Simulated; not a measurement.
The numbers below are computed, except where a source is named.
Polarisability of neutral seaborgium, [Rn] 5f14 6d4 7s2, at imaginary frequency. Code: a radial shooting solver on a logarithmic mesh with Libxc functionals. Model: scalar-relativistic Kohn-Sham, PBE, spin-unpolarised, spherical densities, finite nucleus; Fermi nuclear charge, rms radius 5.97 fm (estimated from 0.836 A^(1/3) + 0.57 fm). Response by self-consistent Sternheimer equations with the Hartree and adiabatic LDA kernel, the relativistic mass of each level held fixed and spin-orbit coupling left out.

w (hartree),alpha1(iw) (bohr^3)
0.00266,67.01
0.0143,66.57
0.0360,64.34
0.0697,58.83
0.118,50.25
0.186,40.09
0.280,29.83
0.413,20.82
0.605,13.79
0.892,8.737
1.35,5.278
2.12,2.974
3.59,1.485
6.94,0.5798
17.5,0.1308

Static values: alpha1 = 67.02 bohr^3 (9.932 angstrom^3; uncoupled 141.5). C6 = 858.8, triple-dipole C9 = 38350 atomic units. One-pole (London) frequency 4 C6 / (3 alpha1^2) = 0.255 hartree, against 0.135 for minus the highest occupied eigenvalue. Recommended static value: 40 bohr^3 (Schwerdtfeger and Nagle, 2023 table).

Beside tabulated values, note that spin-unpolarised runs miss the spin-polarisation part of the exchange energy of open shells.

The calculation behind this needed 4 s (wall time) on one thread (processor not recorded).
